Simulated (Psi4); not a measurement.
H2N, charge -1, singlet, at a GFN2-xTB geometry (a state made from the parent by changing its charge) (a gas-phase anion, which may not be bound at this level); Psi4 with MP2/def2-SVPD.

Psi4 was given this input:
```
memory 2 GB

molecule {
-1 1
N     0.00830871    0.14420838    0.03600876
H    -0.83900747   -0.45692595   -0.13059056
H     0.78084648   -0.55253269   -0.12147079
}

set {
  basis def2-svpd
}

energy('mp2')
print_variables()
```

The log (banner, timings and long lists left out):

```
    SCF Algorithm Type (re)set to DF.

   => Loading Basis Set <=

    Name: DEF2-SVPD
    Role: ORBITAL
    Keyword: BASIS

         ---------------------------------------------------------
                                   SCF
               by Justin Turney, Rob Parrish, Andy Simmonett
                          and Daniel G. A. Smith
                              RHF Reference
         ---------------------------------------------------------

  ==> Geometry <==

    Molecular point group: cs
    Full point group: Cs

    Geometry (in Angstrom), charge = -1, multiplicity = 1:

       Center              X                  Y                   Z               Mass
    ------------   -----------------  -----------------  -----------------  -----------------
         N            0.084163490598    -0.004705629161     0.000000000000    14.003074004430
         H           -0.539406237240     0.842774942618     0.000000000000     1.007825032230
         H           -0.629990780716    -0.777393282831     0.000000000000     1.007825032230

  Running in cs symmetry.

  Rotational constants: A =     21.31854  B =     12.70474  C =      7.96062 [cm^-1]
  Rotational constants: A = 639113.61534  B = 380878.40414  C = 238653.41025 [MHz]
  Nuclear repulsion =    7.367251207221077

  Charge       = -1
  Multiplicity = 1
  Electrons    = 10
  Nalpha       = 5
  Nbeta        = 5

  ==> Algorithm <==

  SCF Algorithm Type is DF.
  DIIS enabled.
  MOM disabled.
  Fractional occupation disabled.
  Guess Type is SAD.
  Energy threshold   = 1.00e-08
  Density threshold  = 1.00e-08
  Integral threshold = 1.00e-12

  ==> Primary Basis <==

  Basis Set: DEF2-SVPD
    Blend: DEF2-SVPD
    Number of shells: 16
    Number of basis functions: 36
    Number of Cartesian functions: 38
    Spherical Harmonics?: true
    Max angular momentum: 2

   => Loading Basis Set <=

    Name: (DEF2-SVPD AUX)
    Role: JKFIT
    Keyword: DF_BASIS_SCF

  ==> Integral Setup <==

  SCF_SUBTYPE=INCORE selected. In-core MEM_DF algorithm will be used.
  Using in-core AOs.

  ==> MemDFJK: Density-Fitted J/K Matrices <==

    J tasked:                   Yes
    K tasked:                   Yes
    wK tasked:                   No
    Algorithm:                 Core
    Schwarz Cutoff:           1E-12
    Mask sparsity (%):       0.0000
    Fitting Condition:        1E-10

   => Auxiliary Basis Set <=

  Basis Set: (DEF2-SVPD AUX)
    Blend: DEF2-UNIVERSAL-JKFIT
    Number of shells: 37
[...]
  @DF-RHF Final Energy:   -55.47510142748382
    Total Energy =                        -55.4751014274838212
[...]

  //>>>>>>>>>>>>>>>>>>>>>>>>>>>>>>>>>>>//
  //               DFMP2               //
  //<<<<<<<<<<<<<<<<<<<<<<<<<<<<<<<<<<<//

   => Loading Basis Set <=

    Name: (DEF2-SVPD AUX)
    Role: RIFIT
    Keyword: DF_BASIS_MP2

	 --------------------------------------------------------
	                          DF-MP2
	      2nd-Order Density-Fitted Moller-Plesset Theory

	        Rob Parrish, Justin Turney, Andy Simmonett,
	           Ed Hohenstein, and C. David Sherrill
	 --------------------------------------------------------

   => Auxiliary Basis Set <=

  Basis Set: (DEF2-SVPD AUX)
    Blend: DEF2-SVPD-RI
    Number of shells: 38
    Number of basis functions: 110
    Number of Cartesian functions: 125
    Spherical Harmonics?: true
    Max angular momentum: 3

	 --------------------------------------------------------
	                 NBF =    36, NAUX =   110
	 --------------------------------------------------------
	   CLASS    FOCC     OCC    AOCC    AVIR     VIR    FVIR
	   PAIRS       0       5       5      31      31       0
	 --------------------------------------------------------

	-----------------------------------------------------------
	 ==================> DF-MP2 Energies <====================
	-----------------------------------------------------------
	 Reference Energy          =     -55.4751014274838212 [Eh]
	 Singles Energy            =      -0.0000000000000000 [Eh]
	 Same-Spin Energy          =      -0.0543719794936387 [Eh]
	 Opposite-Spin Energy      =      -0.1642946262995872 [Eh]
	 Correlation Energy        =      -0.2186666057932258 [Eh]
	 Total Energy              =     -55.6937680332770455 [Eh]
	-----------------------------------------------------------
	 ================> DF-SCS-MP2 Energies <==================
	-----------------------------------------------------------
	 SCS Same-Spin Scale       =       0.3333333333333333 [-]
	 SCS Opposite-Spin Scale   =       1.2000000000000000 [-]
	 SCS Same-Spin Energy      =      -0.0181239931645462 [Eh]
	 SCS Opposite-Spin Energy  =      -0.1971535515595046 [Eh]
	 SCS Correlation Energy    =      -0.2152775447240508 [Eh]
	 SCS Total Energy          =     -55.6903789722078741 [Eh]
	-----------------------------------------------------------

  Variable Map:
  ----------------------------------------------------------------------------
[...]
  Array Variable Map:
  ----------------------------------------------------------------------------
[...]
[...]
```
